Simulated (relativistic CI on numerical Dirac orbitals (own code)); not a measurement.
**Level scheme of Bh⁷⁸⁺**

Calculated at this level of theory: Dirac-Coulomb-Breit CI, separate exchange-only KLI orbitals for each configuration, model QED (radiative potential, 1s self-energy scaled to tabulated hydrogen-like ionisation energies), unscaled Slater integrals (own radial code, finite nucleus).

Configuration list (outside the closed core [Ar]): 3d10 4s, 3d10 4p, 3d10 4d, 3d10 4f, 3d10 5s, 3d10 5p, 3d10 5d, 3d10 5f, 3d10 5g, 3d9 4s2, 3d9 4p2, 3d8 4s 4p2, 3d10 6s, 3d9 4p 4d, 3d9 4s 4p, 3d10 6p, 3d8 4s 4d2, 3d9 4p 4f, 3d10 6d, 3d10 6f, 3d9 4d2, 3d8 4s 4f2, 3d9 4d 4f, 3d9 4s 4d, 3d10 7s, 3d9 4f2, 3d9 4s 4f, 3d10 8s, 3d8 4s2 4p, 3d8 4s2 4d, 3d9 4s 5s, 3d8 4s2 4f, 3d9 4s 5p, 3d8 4s 4p 4d, 3d9 4s 5d, 3d8 4s 4p 4f. Levels of other configurations are missing.

The lowest level is 3d10 4s 2S_1/2, with 100 % of that term; Hund's rules for 3d10 4s give 2S with J = 1/2, in agreement.

```tsv
No.	Configuration	Term	J	E (Ry)	%	Landé g	jj configuration (%)
1	3d10 4s	2S	1/2	0.000	100	1.982	4s (100)
2	3d10 4p	2P°	1/2	14.373	100	0.646	4p1/2 (100)
3	3d10 4p	2P°	3/2	69.469	100	1.320	4p3/2 (100)
4	3d10 4d	2D	3/2	89.078	100	0.786	4d3/2 (100)
5	3d10 4d	2D	5/2	99.422	100	1.188	4d5/2 (100)
6	3d10 4f	2F°	5/2	119.442	100	0.845	4f5/2 (100)
7	3d10 4f	2F°	7/2	122.734	100	1.131	4f7/2 (100)
8	3d10 5s	2S	1/2	209.607	100	1.990	5s (100)
9	3d10 5p	2P°	1/2	216.570	100	0.654	5p1/2 (100)
10	3d10 5p	2P°	3/2	242.878	100	1.325	5p3/2 (100)
11	3d10 5d	2D	3/2	252.399	100	0.791	5d3/2 (100)
12	3d10 5d	2D	5/2	257.517	100	1.193	5d5/2 (100)
13	3d10 5f	2F°	5/2	266.531	100	0.849	5f5/2 (100)
14	3d9 4s2	2D	5/2	267.259	100	1.174	3d5/2^5 (100)
15	3d10 5f	2F°	7/2	268.343	100	1.136	5f7/2 (100)
16	3d10 5g	2G	7/2	273.336	100	0.882	5g7/2 (100)
17	3d10 5g	2G	9/2	274.177	100	1.104	5g9/2 (100)
18	3d9 4s 4p	4D°	5/2	279.784	29	1.246	3d5/2^5 4s 4p1/2 (100)
19	3d9 4s 4p	2F°	7/2	280.792	42	1.217	3d5/2^5 4s 4p1/2 (100)
20	3d9 4s 4p	2F°	5/2	280.902	38	1.123	3d5/2^5 4s 4p1/2 (100)
21	3d9 4s 4p	2P°	3/2	281.014	39	1.119	3d5/2^5 4s 4p1/2 (100)
22	3d9 4s2	2D	3/2	295.388	100	0.771	3d3/2^3 3d5/2^6 (100)
23	3d9 4p2(1S)	2D	5/2	295.699	37	1.175	3d5/2^5 4p1/2^2 (100)
24	3d9 4s 4p	4F°	3/2	307.941	64	0.609	3d3/2^3 3d5/2^6 4s 4p1/2 (100)
25	3d9 4s 4p	2F°	5/2	308.942	40	0.991	3d3/2^3 3d5/2^6 4s 4p1/2 (100)
26	3d9 4s 4p	2P°	3/2	309.235	29	1.081	3d3/2^3 3d5/2^6 4s 4p1/2 (100)
27	3d9 4s 4p	4D°	1/2	309.345	52	0.408	3d3/2^3 3d5/2^6 4s 4p1/2 (100)
28	3d10 6s	2S	1/2	314.720	100	1.994	6s (100)
29	3d10 6p	2P°	1/2	318.602	100	0.658	6p1/2 (100)
30	3d9 4p2(1S)	2D	3/2	323.977	43	0.770	3d3/2^3 3d5/2^6 4p1/2^2 (100)
31	3d10 6p	2P°	3/2	333.190	100	1.328	6p3/2 (100)
32	3d9 4s 4p	4F°	9/2	335.040	100	1.312	3d5/2^5 4s 4p3/2 (100)
33	3d9 4s 4p	2D°	5/2	335.579	42	1.307	3d5/2^5 4s 4p3/2 (100)
34	3d9 4s 4p	2D°	3/2	335.627	35	1.219	3d5/2^5 4s 4p3/2 (100)
35	3d9 4s 4p	4D°	7/2	335.681	57	1.296	3d5/2^5 4s 4p3/2 (100)
36	3d9 4s 4p	2P°	1/2	335.761	80	0.774	3d5/2^5 4s 4p3/2 (100)
37	3d9 4s 4p	2F°	7/2	337.365	72	1.173	3d5/2^5 4s 4p3/2 (100)
38	3d9 4s 4p	2P°	3/2	337.499	67	1.188	3d5/2^5 4s 4p3/2 (100)
39	3d9 4s 4p	2D°	5/2	337.739	64	1.144	3d5/2^5 4s 4p3/2 (100)
40	3d10 6d	2D	3/2	338.514	100	0.794	6d3/2 (100)
41	3d10 6d	2D	5/2	341.422	100	1.195	6d5/2 (100)
42	3d10 6f	2F°	5/2	346.340	100	0.852	6f5/2 (100)
43	3d10 6f	2F°	7/2	347.412	100	1.138	6f7/2 (100)
44	3d9 4p2(3P)	4D	7/2	350.072	49	1.293	3d5/2^5 4p1/2 4p3/2 (99)
45	3d9 4p2(1D)	2G	9/2	350.238	63	1.161	3d5/2^5 4p1/2 4p3/2 (95)
```

Energies count from the lowest computed level; ° marks odd parity. Percentages are summed over parent terms; the parents shown are those of the largest component, closed shells are left out there. Filled j subshells are mostly left out of the jj labels.

The mean weight of the leading LS term, summed over parents, in these 45 levels is 79 %, and that of the leading jj configuration (from the same eigenvectors) 100 %, so jj coupling describes them better and the LS labels are nominal.

At this charge energies of transitions that change n are usually good to better than 1 %, and those within a shell (Δn = 0) to a few per cent.

LS names give the leading component of a level, which can be under half, so a name can repeat, a term be missing and a line seem to break the LS rules.

The calculation behind this took 5.2 s of wall time on one thread (processor not recorded).
